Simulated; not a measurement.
Gas-phase electronic energies from the program, PBE0-D4/def2-TZVP geometries. CCSD(T)/CBS is the MP2 limit (def2-TZVPP, def2-QZVPP) plus CCSD(T) − MP2 in def2-TZVPP, frozen cores. This one scheme is used for every species. Functionals use def2-TZVPP. B3LYP here is the variant with VWN-RPA as its local correlation; programs differ in this.

Consider the cleavage of the Si–Si bond: `[SiH3][SiH]1CO[SiH2]1` + HCl → `Cl[SiH]1CO[SiH2]1` + SiH₄.

```tsv
level	ΔE (kcal/mol)	difference from CCSD(T)/CBS
PBE-D4	-17.8	3.0
r2SCAN-D4	-20.6	0.2
PBE0-D4	-18.8	2.0
B3LYP-D4	-21.3	-0.5
ωB97X-V	-21.3	-0.5
ωB97M-V	-22.5	-1.7
B2PLYP	-22.5	-1.7
PBE	-18.4	2.4
r2SCAN	-20.8	0.0
PBE0	-19.3	1.5
B3LYP	-22.2	-1.4
HF/def2-TZVPP	-26.0	-5.2
MP2/def2-TZVPP	-22.4	-1.6
SCS-MP2/def2-TZVPP	-22.9	-2.1
CCSD/def2-TZVPP	-20.8	0.0
CCSD(T)/def2-TZVPP	-20.3	0.5
HF/def2-QZVPP	-26.1	-5.3
MP2/def2-QZVPP	-22.7	-1.9
SCS-MP2/def2-QZVPP	-23.3	-2.5
HF/CBS(def2)	-26.2	-5.4
MP2/CBS(def2)	-22.9	-2.1
CCSD/CBS(def2)	-21.4	-0.6
CCSD(T)/CBS	-20.8	0
```

Largest T1 diagnostic among the species: 0.014.

From PBE to PBE0 (25 % exact exchange), in def2-TZVPP and without D4, ΔE moves by −0.9 kcal/mol. In def2-TZVPP, CCSD(T) changes the Hartree–Fock value by +5.7 kcal/mol (the triples alone add +0.6 kcal/mol) and MP2 changes it by +3.6 kcal/mol.

CCSD(T)/CBS has its own doubt, a few kJ/mol and more with outer-core shells, so smaller differences from it don't rank the levels.

Wall times of runs on species here (2 to 13 atoms): B97M-V/def2-TZVPP single point (2 runs), 0.7 to 2 s each on 2 threads; CCSD(T)/def2-TZVPP single point (4 runs), 0.25 s to 4.2 min each on 2 to 4 threads. The processor was Arm Neoverse V1 (where recorded). Some hosts were shared with other jobs. The program was a development build.
